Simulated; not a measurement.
Values are calculated unless marked as measured or tabulated.
Am IV, 92 electrons, occupied as [Xe] 4f14 5d10 5f6 6p6 7p2 (not the ground configuration).

Level of theory: Dirac Kohn-Sham, PBEsol, spin-unpolarised, spherical densities, point nucleus; open shells fill j = l - 1/2 first (a radial shooting solver on a logarithmic mesh with Libxc functionals).

Energy parts (hartree):
total: -30507.5936
kinetic: 38156.9401
electron-nucleus: -79355.2202
Hartree: 11190.1976
exchange-correlation: -499.5111

Orbitals (lengths in bohr, moments of r in powers of bohr; <r^-3> diverges for s and p1/2; r(90%) holds 90 % of the orbital's charge):
orbital  occ.  eigenvalue (hartree)  <r^-3>  r(90%)
1s1/2       2             -4606.144       -  0.0242
2s1/2       2             -872.0221       -  0.0852
2p1/2       2             -841.5167       -  0.0737
2p3/2       4             -676.2621   39720  0.0878
3s1/2       2             -223.4739       -   0.207
3p1/2       2             -209.6589       -   0.199
3p3/2       4             -171.2576    9989   0.226
3d3/2       4             -149.7608    1784   0.201
3d5/2       6             -142.1186    1347   0.209
4s1/2       2             -59.09098       -   0.435
4p1/2       2             -52.82011       -   0.437
4p3/2       4             -42.64161    2683   0.489
4d3/2       4             -32.77393   452.9   0.495
4d5/2       6             -30.92379   332.3   0.510
4f5/2       6             -17.93071   83.71   0.512
4f7/2       8             -17.43525   78.01   0.519
5s1/2       2             -14.44664       -   0.883
5p1/2       2             -11.95390       -   0.923
5p3/2       4              -9.44280   659.1    1.04
5d3/2       4              -5.80803   93.67    1.17
5d5/2       6              -5.43246   67.68    1.21
5f5/2       6              -1.54737   9.067    1.81
5f7/2       0              -1.49616   8.295    1.85
6p1/2       2              -2.50142       -    2.10
6p3/2       4              -2.03721   119.3    2.38
7p1/2       2              -0.80948       -    4.65
7p3/2       0              -0.71710   24.90    5.11

The highest occupied level is 7p1/2 at -22.027 eV. The configuration is held as typed, so some empty levels lie below it. The density falls to 0.001 e/bohr^3 at r = 4.68 bohr. Summed over all electrons, <r^2> = 67.81 bohr^2, which gives a Langevin (diamagnetic) susceptibility term of -53.7 x 10^-6 cm^3/mol.

The calculation behind this needed 0.23 s on one thread (processor not recorded).
